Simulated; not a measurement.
C IV, 3 electrons, occupied as 2s1 2p2 (not the ground configuration).

Calculated with a radial shooting solver on a logarithmic mesh with Libxc functionals: Dirac Kohn-Sham, PBE, spin-unpolarised, spherical densities, point nucleus; open shells are shared between the two j in proportion to 2j + 1.

Energy parts (eV):
part                    energy
total                 -295.196
kinetic                293.458
electron-nucleus      -656.606
Hartree                110.854
exchange-correlation   -42.903

Orbitals (lengths in bohr, moments of r in powers of bohr; r(90%) holds 90 % of the orbital's charge):
| orbital | occ. | eigenvalue (eV) | <r^2> | <1/r> | r(90%) | <r^4> |
|---|---|---|---|---|---|---|
| 1s1/2 | 0 | -419.5797 | 0.08300 | 6.056 | 0.443 | 0.01753 |
| 2s1/2 | 1 | -69.0144 | 1.430 | 1.346 | 1.70 | 3.510 |
| 2p1/2 | 0.666667 | -63.8714 | 1.106 | 1.339 | 1.55 | 2.434 |
| 2p3/2 | 1.33333 | -63.8282 | 1.108 | 1.338 | 1.55 | 2.440 |

The highest occupied level is 2p3/2 at -63.828 eV. The configuration is held as typed, so some empty levels lie below it. The density falls to 0.001 e/bohr^3 at r = 2.44 bohr. Summed over all electrons, <r^2> = 3.644 bohr^2, which gives a Langevin (diamagnetic) susceptibility term of -2.89 x 10^-6 cm^3/mol.

The run behind this needed 0.04 s on one thread (processor not recorded).
